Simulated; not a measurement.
Reactions of C3H8BF, SMILES `BC(F)CC`.

Isolated molecules relaxed with PBE0-D4/def2-TZVP; ΔE leaves out vibrations. CBS: MP2 limit from def2 TZ/QZ plus the TZ coupled-cluster correction, frozen cores. This one scheme is used for every species. DFT in def2-TZVPP. For Se outer-core shells are correlated without core-valence functions, which leaves a few kJ/mol of doubt a bond. Scalar relativity is left out up to krypton. One conformer a species, not always the lowest. Close contacts that the SMILES don't draw, and that count in the energies: O···B 1.67 Å in `BC(O)CC`.

```tsv
reaction	r2SCAN-D4 (kcal/mol)	CCSD(T)/CBS(def2) (kcal/mol)
`BC(F)CC` + `N=C=N` → `BN=C=N` + `CCCF`	-31.3	-29.8
`BC(F)CC` + H–F → `BC(F)F` + ethane	6.8	10.6
`BC(F)CC` + H₂ → `BC(C)F` + CH₄	-17.3	-16.7
`BC(F)CC` + `CB(N)N` → `BNB(C)N` + `CCCF`	-34.1	-34.3
`BC(F)CC` + `CBCO` → `CBCOC` + `BC(C)F`	6.7	7.9
`BC(F)CC` → `CBCCF`	-16.2	-14.8
`BC(F)CC` + `Cl[SiH2][SeH]` → `B[Se][SiH2]Cl` + `CCCF`	-24.5	-24.8
`BC(F)CC` → `BC(C)(C)F`	-4.2	-4.0
`BC(F)CC` + `O=CO` → `BC(F)OC=O` + ethane	7.5	8.8
`BC(F)CC` + H₂O → `BC(O)CC` + H–F	-2.9	-2.8
```

Largest T1 diagnostic: 0.017, for `N=C=N`.

Wall-clock times of runs on species here (2 to 14 atoms): PBE0-D4/def2-TZVPP single point (22 runs), 0.05 to 4.5 s each; PBE0-D4/def2-TZVP vibrational analysis (16 runs), 0.15 s to 2.9 min each. They ran on 2 to 4 threads of various AMD EPYC, Arm Neoverse and Intel Xeon processors (where recorded). Some hosts were shared with other jobs. The program was a development build.
